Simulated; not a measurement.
Results of a calculation; reference values are marked as such.
Rn4+, configuration [Xe] 4f14 5d9 6s2 6p3 (not the ground configuration). Code: a radial shooting solver on a logarithmic mesh with Libxc functionals. Model: scalar-relativistic Kohn-Sham, exchange-only PBE, spin-polarised, spherical densities, point nucleus; open shells are filled with parallel spins first (spin-orbit coupling, left out, can overturn this in heavy ions).

X-ray form factor f0, the Fourier transform of the density (f0(0) = 82):

sin(theta)/lambda (1/angstrom),f0 (electrons)
0.05,81.193
0.1,78.945
0.15,75.688
0.2,71.923
0.25,68.054
0.3,64.321
0.4,57.565
0.5,51.722
0.6,46.656
0.8,38.514
1,32.324
1.25,26.256
1.5,21.623
2,16.063

Run time: the calculation behind this took 0.42 s of wall time on one thread of Arm Neoverse N1. The host was shared with other jobs.
